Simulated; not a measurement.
Values are calculated unless marked as measured or tabulated.
The protactinium ion Pa31+, configuration [Kr] 4d10 4f14. Code: a radial shooting solver on a logarithmic mesh with Libxc functionals. Model: scalar-relativistic Kohn-Sham, BLYP, spin-polarised, spherical densities, finite nucleus; Fermi nuclear charge, rms radius 5.6995 fm.

Normalised radial functions P(r) = r R(r), r in bohr:

| r | 4p | 4d | 4f |
|---|---|---|---|
| 0.0005514 | 0.0041 | 0.0000 | 0.0000 |
| 0.0007966 | 0.0073 | 0.0000 | 0.0000 |
| 0.001142 | 0.0131 | 0.0001 | 0.0000 |
| 0.00165 | 0.0235 | 0.0002 | 0.0000 |
| 0.002365 | 0.0417 | 0.0005 | 0.0000 |
| 0.003417 | 0.0741 | 0.0014 | 0.0000 |
| 0.004897 | 0.1284 | 0.0037 | 0.0000 |
| 0.007075 | 0.2195 | 0.0097 | 0.0001 |
| 0.01022 | 0.3600 | 0.0248 | 0.0004 |
| 0.01465 | 0.5466 | 0.0603 | 0.0015 |
| 0.02117 | 0.7496 | 0.1421 | 0.0053 |
| 0.03035 | 0.8441 | 0.3049 | 0.0178 |
| 0.04384 | 0.6229 | 0.5915 | 0.0571 |
| 0.06284 | -0.0582 | 0.9496 | 0.1622 |
| 0.0908 | -0.9499 | 1.1478 | 0.4113 |
| 0.1312 | -1.0903 | 0.7172 | 0.8684 |
| 0.188 | 0.1637 | -0.4797 | 1.4344 |
| 0.2717 | 1.7455 | -1.6952 | 1.7845 |
| 0.3894 | 1.8136 | -1.7603 | 1.5470 |
| 0.5626 | 0.7658 | -0.8694 | 0.8411 |
| 0.8064 | 0.1255 | -0.1885 | 0.2444 |
| 1.165 | 0.0054 | -0.0124 | 0.0267 |

4p: eigenvalue -1869.7 eV, 2 radial nodes at r = 0.0613, 0.182 bohr, <r> = 0.346 bohr, 90 % of the charge inside 0.498 bohr. 4d: eigenvalue -1542.1 eV, 1 radial node at r = 0.166 bohr, <r> = 0.356 bohr, 90 % of the charge inside 0.523 bohr. 4f: eigenvalue -1195.4 eV, 0 radial nodes, <r> = 0.346 bohr, 90 % of the charge inside 0.529 bohr.

Cost: the calculation behind this took 0.2 s of wall time on one thread (processor not recorded).
